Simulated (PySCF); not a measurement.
Precursor series Ti NH2-CH3. All species are isolated molecules in the gas phase. One relaxed conformer stands for each flexible species; it need not be the lowest.

Computed with PBE-D3(BJ)/def2-TZVP // TPSS-D3(BJ)/def2-SVP run with PySCF 2.14.0. 

```tsv
species	charge on the central atom (Mulliken) (e)	mean distance from the central atom to its bonded neighbours (Å)	HOMO (eV)
0 of 4 NH2 replaced by CH3	1.46	1.900	-5.42
1 of 4 NH2 replaced by CH3 ([Ti(NH2)3(CH3)])	1.39	1.946	[?]
3 of 4 NH2 replaced by CH3	1.22	2.035	[?]
4 of 4 NH2 replaced by CH3	1.18	[?]	-6.14
```

**Question.** Fill in the missing entries.

**Answer.** 
- 1 of 4 NH2 replaced by CH3 ([Ti(NH2)3(CH3)]), HOMO (eV): -5.55
- 3 of 4 NH2 replaced by CH3, HOMO (eV): -5.91
- 4 of 4 NH2 replaced by CH3, mean distance from the central atom to its bonded neighbours (Å): 2.079
